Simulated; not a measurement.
```yaml
crystal:
  periodic: [false, false, false]
  atoms:
    - {symbol: F, position_ang: [2.451292, -0.624083, 0.204918]}
    - {symbol: C, position_ang: [0.873252, -0.637949, -0.395658]}
    - {symbol: F, position_ang: [0.832557, -1.585713, -1.792484]}
    - {symbol: C, position_ang: [0.045496, 1.054636, -0.539960]}
    - {symbol: Si, position_ang: [-0.989729, -0.388851, 0.993359]}
    - {symbol: H, position_ang: [0.780696, 2.095625, -0.071977]}
    - {symbol: H, position_ang: [-0.561338, 1.298228, -1.729744]}
    - {symbol: H, position_ang: [-2.584719, -1.184438, 0.514040]}
    - {symbol: H, position_ang: [-0.736630, -0.085203, 2.796256]}
basis:
  gaussian: {orbitals: STO-3G}
total_charge: 4
magnetization: {spin_polarized: true, initial_magnetization: 0}
hamiltonian: {xc: {name: wB97}, pseudopotentials: {relativity: none}}
output: {forces: true}
```

```sh
$ dft run in.yaml --threads 2 --pin off --events-out ev --progress --plain --max-ram 4352MiB
```

Shortened log:

```
Functional definition: wB97
428 factors; integrals over basis functions are off by at most 7.8e-5 eV
187 factors; integrals over basis functions are off by at most 3.0e-6 eV
mean field evaluation 1: about -15101.5038 eV, gradient 6.2e1 eV
mean field evaluation 2: about -14367.2154 eV, gradient 1.4e2 eV
mean field evaluation 4: about -15150.4794 eV, gradient 3.5e1 eV
mean field evaluation 8: about -15174.1319 eV, gradient 2.3e0 eV
mean field evaluation 16: about -15174.0247 eV, gradient 1.9e-2 eV
mean field evaluation 32: about -15174.0672 eV, gradient 5.3e-1 eV
mean field evaluation 64: about -15175.0193 eV, gradient 2.1e-3 eV
mean field -15175.01944623 eV, -557.6716786515 hartree, gradient 4.9e-6 eV, S^2 2.005642; 15 other end points of the search recorded, 0 dependent functions left out
reference -15175.01944201 eV, -557.6716784962 hartree; 22, 22 occupied and 11, 11 virtual orbitals, 428 factors
Total energy: -15175.01944201 eV, -557.6716784962 hartree
Atom 0 at     2.451292    -0.624083     0.204918 Å, force    -3.687701    -0.366825    -1.806887 eV/Å
Atom 1 at     0.873252    -0.637949    -0.395658 Å, force     1.713379     0.965964    -3.246757 eV/Å
Atom 2 at     0.832557    -1.585713    -1.792484 Å, force     0.561901     2.742569     4.496006 eV/Å
Atom 3 at     0.045496     1.054636    -0.539960 Å, force     2.451874     0.660492    -2.322590 eV/Å
Atom 4 at    -0.989729    -0.388851     0.993359 Å, force     0.210973     0.393833    -0.006112 eV/Å
Atom 5 at     0.780696     2.095625    -0.071977 Å, force    -2.167519    -3.100056    -0.699536 eV/Å
Atom 6 at    -0.561338     1.298228    -1.729744 Å, force     1.361231    -1.113605     3.446567 eV/Å
Atom 7 at    -2.584719    -1.184438     0.514040 Å, force     0.056595     0.100384     0.498061 eV/Å
Atom 8 at    -0.736630    -0.085203     2.796256 Å, force    -0.500732    -0.282756    -0.358751 eV/Å
Dipole moment:    -2.092742     0.736733     1.357447 e Å
```

In this input the charge is far from anything that the molecule holds. The calculation finished and met its thresholds. The result belongs to that input, not to the molecule as meant.
